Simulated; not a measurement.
Values are calculated unless marked as measured or tabulated.
The nuclear charge of the rutherfordium ion Rf+ is varied continuously with 103 electrons held in [Rn] 5f14 6d1 7s2. Level of theory: scalar-relativistic Kohn-Sham, LDA (Slater exchange, Perdew-Wang correlation), spin-polarised, spherical densities, point nucleus; open shells are filled with parallel spins first (spin-orbit coupling, left out, can overturn this in heavy ions) (a radial shooting solver on a logarithmic mesh with Libxc functionals). By the Hellmann-Feynman theorem dE/dZ = E(electron-nucleus)/Z, the electronic potential at the nucleus. The scalar-relativistic energy here is not variational (the density holds large components alone), so the two differ by a part that grows with Z.

| Z | E (hartree) | E(electron-nucleus)/Z (hartree) | HOMO | e(HOMO) (eV) | <r> HOMO (bohr) |
|---|---|---|---|---|---|
| 103.5 | -38016.2895 | -957.385 | 6d | -5.397 | 2.697 |
| 103.6 | -38113.8701 | -959.171 | 6d | -6.246 | 2.632 |
| 103.7 | -38211.6378 | -960.960 | 6d | -7.122 | 2.573 |
| 103.8 | -38309.5931 | -962.752 | 6d | -8.022 | 2.520 |
| 103.9 | -38407.7362 | -964.547 | 6d | -8.946 | 2.472 |
| 104 | -38506.0676 | -966.346 | 6d | -9.892 | 2.427 |
| 104.1 | -38604.5876 | -968.148 | 6d | -10.860 | 2.386 |
| 104.2 | -38703.2967 | -969.954 | 6d | -11.848 | 2.347 |
| 104.3 | -38802.1952 | -971.763 | 6d | -12.857 | 2.311 |
| 104.4 | -38901.2836 | -973.576 | 6d | -13.884 | 2.278 |
| 104.5 | -39000.5623 | -975.393 | 6d | -14.931 | 2.246 |
| 104.6 | -39100.0316 | -977.213 | 6d | -15.995 | 2.216 |
| 104.7 | -39199.6921 | -979.037 | 6d | -17.077 | 2.188 |
| 104.8 | -39299.5441 | -980.865 | 6d | -18.177 | 2.161 |
| 104.9 | -39399.5880 | -982.697 | 6d | -19.293 | 2.135 |
| 105 | -39499.8244 | -984.533 | 6d | -20.426 | 2.111 |

The central difference of E at Z = 104 is -984.257 hartree, to compare with the third column; the second derivative is -18.9 hartree.

Run times: 16 timed runs behind this took 0.43 to 0.45 s of wall time each (median 0.44 s), on one thread (processor not recorded).
